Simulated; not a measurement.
The radon ion Rn26+, configuration [Kr] 4d10 4f14. All-electron calculation, Dirac Kohn-Sham, BLYP, spin-unpolarised, spherical densities, finite nucleus; Fermi nuclear charge, rms radius 5.6915 fm. Program: a radial shooting solver on a logarithmic mesh with Libxc functionals.

Spin-orbit splittings of the eigenvalues, e(l+1/2) - e(l-1/2), with zeta = 2 splitting/(2l+1) and mean radii in bohr:

| shell | occ. | splitting (eV) | zeta (eV) | <r> j=l-1/2 | <r> j=l+1/2 |
|---|---|---|---|---|---|
| 2p | 6 | 2754 | 1836 | 0.05100 | 0.06042 |
| 3p | 6 | 624.6 | 416.4 | 0.1530 | 0.1700 |
| 3d | 10 | 131.1 | 52.45 | 0.1471 | 0.1523 |
| 4p | 6 | ? | ? | 0.3529 | 0.3864 |
| 4d | 10 | 30.44 | 12.18 | 0.3844 | 0.3944 |
| 4f | 14 | 7.709 | 2.203 | 0.3846 | 0.3893 |

Estimate the 4p splitting.

Answer. 160.2 eV (zeta = 106.8 eV).

The run behind this took 0.11 s (wall time) on one thread (processor not recorded).
